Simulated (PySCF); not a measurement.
Al(Me)(OH)2(SH2) (CH7AlO2S), SMILES S.[OH][Al]([OH])[CH3] (of its parts, which are bonded in the computed structure), neutral, multiplicity 1.

The structure is a stationary point at r2SCAN-D4/def2-SVP. The structure was generated by enumeration; whether it is a known compound was not checked. One conformer was computed; it need not be the lowest.

Two levels are set side by side: PBE/def2-TZVP (PySCF) and ωB97X/def2-TZVP (PySCF). Same geometry, gas phase. Differences are taken from unrounded values.

```json
[
 {"quantity": "orbital gap (eV)", "ωB97X": "12.19", "PBE": "5.20", "PBE minus ωB97X": "-6.99"},
 {"quantity": "highest occupied level (eV)", "ωB97X": "-10.07", "PBE": "-6.26", "PBE minus ωB97X": "3.81"},
 {"quantity": "lowest empty level (eV)", "ωB97X": "2.12", "PBE": "-1.06", "PBE minus ωB97X": "-3.18"},
 {"quantity": "dipole moment (D)", "ωB97X": "1.58", "PBE": "1.55", "PBE minus ωB97X": "-0.04"},
 {"quantity": "mean polarisability (bohr³)", "ωB97X": "63.4", "PBE": "68.0", "PBE minus ωB97X": "4.6"}
]
```

PBE's occupied levels lie high since its potential decays too fast outside the molecule; exact exchange lowers them and widens the gap. PBE's more diffuse valence density responds more strongly to a field. Differences between two approximate levels are no errors against the true value.

Rough cost on one machine, each run with all the roots and properties that it gave: ωB97X against PBE within a factor of 2.
